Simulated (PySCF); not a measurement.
GaH6OP, neutral, multiplicity 1. Atoms are numbered in the order given.

```xyz
9

Ga    -0.6053    -0.0475     0.6458
H     -0.0434    -0.9871     1.7791
H     -1.9776    -0.1994    -0.0971
O      0.0772     1.6406     0.5360
H      0.7704     1.8151     1.1846
P      1.0025    -0.6840    -1.4198
H      2.3671    -0.3652    -1.1920
H      0.7819     0.2101    -2.4984
H      1.2116    -1.8651    -2.1867
```

Geometry: B3LYP-D3(BJ)/def2-SVP. The structure was generated by enumeration; whether it is a known compound was not checked.

All values below come from PBE/pcSseg-1 in PySCF.

GIAO shieldings, no solvent; atoms listed in one row are averaged. δ = σ(ref) − σ: ¹H against TMS (σ = 31.49 ppm); ¹⁷O against H2O (σ = 334.3 ppm); ³¹P against PH3 (σ = 576.8 ppm), references at their B3LYP-D3(BJ)/def2-TZVP geometries, non-relativistic.

```tsv
nucleus	atoms	count	δ (ppm)
¹H	H2	1	5.67
¹H	H3	1	5.39
¹H	H7, H8, H9	3	3.32
¹H	H5	1	1.17
¹⁷O	O4	1	60.1
³¹P	P6	1	49.0
```
